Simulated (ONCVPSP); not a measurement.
**Logarithmic derivatives: bromine (Br), ONCV**

ONCVPSP 4.0.1 input, shortened (lines: element, Z, core and valence counts, functional; n l f; lmax; l rc ep ncon nbas qcut; lloc lpopt rc5 dvloc0; l nproj debl; icmod fcfact rcfact), PBEsol, scalar-relativistic:

```
  Br 35.00    5    3  -116133      upf
    1    0    2.00
    2    0    2.00
    2    1    6.00
    3    0    2.00
    3    1    6.00
    3    2   10.00
    4    0    2.00
    4    1    4.75
    2
    0    1.40    0.00    4    8    3.80
    1    1.55    0.00    5    8    5.10
    2    0.70    0.00    5   10   19.40
    4    3    0.50    3.00
    0    1    3.20
    1    2    0.50
    2    2    1.20
    3    5.50    1.65
```

In the d channel the program set the typed energies aside and used -2.548, 0.250 Ha.

The phase is arctan(r·R′/R) of the radial function R(r), unwrapped; energies in Ha, scanned from -4 to 5 Ha. A pole is an energy at which the radial function vanishes at the test radius. The pseudo phase is shifted by a multiple of π to meet the all-electron one at the reference energy, and phase errors are pseudo minus all-electron; the curves can meet again beyond the range given. Levels narrower than the energy grid can be missing from the lists of poles. Where the grid stepped over a known ghost or core level, its pole and its step of π were put in at the level’s energy.

```json
{"channel": "s", "radius (bohr)": "1.42", "reference energy (Ha)": "-0.83", "poles, all-electron": "3.22", "poles, pseudo": "2.21", "unbroken range about the reference energy with phases within 0.05 rad": "below 1.9", "phase error 1 Ha above the reference energy (rad)": "-0.009"}
{"channel": "p", "radius (bohr)": "1.58", "reference energy (Ha)": "-0.37", "poles, all-electron": "2.86", "poles, pseudo": "-0.84, 2.88", "unbroken range about the reference energy with phases within 0.05 rad": "above -0.8", "phase error 1 Ha above the reference energy (rad)": "+0.000"}
{"channel": "d", "radius (bohr)": "0.71", "reference energy (Ha)": "-2.55", "poles, all-electron": "1.81", "poles, pseudo": "1.81", "unbroken range about the reference energy with phases within 0.05 rad": "the whole range", "phase error 1 Ha above the reference energy (rad)": "-0.000"}
```

Note: ghosts flagged at negative energy: s at -463.2 eV, p at -22.8 eV; no localised positive-energy state flagged. A true bound ghost makes a file unfit for plane-wave use.

Phases in the p channel:

| E (Ha) | all-electron | pseudo |
| --- | --- | --- |
| -3.98 | 1.227 | 4.362 |
| -3.50 | 1.183 | 4.320 |
| -3.02 | 1.124 | 4.261 |
| -2.54 | 1.038 | 4.175 |
| -2.06 | 0.901 | 4.038 |
| -1.58 | 0.661 | 3.799 |
| -1.10 | 0.218 | 3.356 |
| -0.62 | -0.408 | -0.408 |
| -0.14 | -0.888 | -0.888 |
| 0.34 | -1.153 | -1.153 |
| 0.82 | -1.303 | -1.303 |
| 1.30 | -1.399 | -1.398 |
| 1.78 | -1.466 | -1.466 |
| 2.26 | -1.518 | -1.517 |
| 2.74 | -1.561 | -1.559 |
| 3.22 | -1.599 | -1.597 |
| 3.70 | -1.636 | -1.634 |
| 4.18 | -1.674 | -1.671 |
| 4.66 | -1.717 | -1.714 |

The ONCVPSP run behind this took 4.2 s on one thread (processor not recorded).
